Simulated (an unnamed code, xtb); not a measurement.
One start relaxed at several levels (xtb for GFN2-xTB, else the unnamed code in def2-TZVP; the unnamed code runs restricted): SiF3(CH3), start shape: square pyramidal with the centre at the apex.

```xyz
8

Si    -0.5382     0.6303     0.7287
F     -0.8515     1.3151    -0.8577
F     -2.2790     0.4184     0.6339
F     -0.6835    -1.0267     1.2918
C      0.8888    -0.2161    -0.3049
H      1.8546     0.1616     0.0311
H      0.8514    -1.2959    -0.1606
H      0.7575     0.0134    -1.3623
```
Charge 0, spin multiplicity 1.

The start has about Cs symmetry, which a relaxation tends to keep; saddle points are then followed down their imaginary modes, and whether a run stops on one can hang on numerical noise. Bonds are judged by distance (1.2 times the sum of covalent radii, 1.32 for bridging hydrogen, 1.5 where pieces are held stiffly; atoms across a flat four-ring of two O, N, S or halogen bridges, and doubly bridged s-block atoms, are not joined).

```json
[
 {"level": "GFN2-xTB", "first stationary point": "minimum", "lowering from it (kcal/mol)": "0.0", "final structure": "same bonds, four-coordinate with largest angles of 114° and 114°", "point group": "C3v", "C–Si bonds (Å)": "1.870", "F–Si bonds (Å)": "1.587", "C–H bonds (Å)": "1.087", "lowest mode (cm⁻¹)": "66", "rough cost (core-s, shared machine)": "-"},
 {"level": "PBE", "first stationary point": "first-order saddle, 129i cm⁻¹", "lowering from it (kcal/mol)": "1.0", "final structure": "same bonds, tetrahedral", "point group": "C3v", "C–Si bonds (Å)": "1.840", "F–Si bonds (Å)": "1.598", "C–H bonds (Å)": "1.099", "lowest mode (cm⁻¹)": "131", "rough cost (core-s, shared machine)": "400"},
 {"level": "PBE0", "first stationary point": "first-order saddle, 134i cm⁻¹", "lowering from it (kcal/mol)": "1.1", "final structure": "same bonds, tetrahedral", "point group": "C3v", "C–Si bonds (Å)": "1.828", "F–Si bonds (Å)": "1.579", "C–H bonds (Å)": "1.092", "lowest mode (cm⁻¹)": "137", "rough cost (core-s, shared machine)": "600"}
]
```
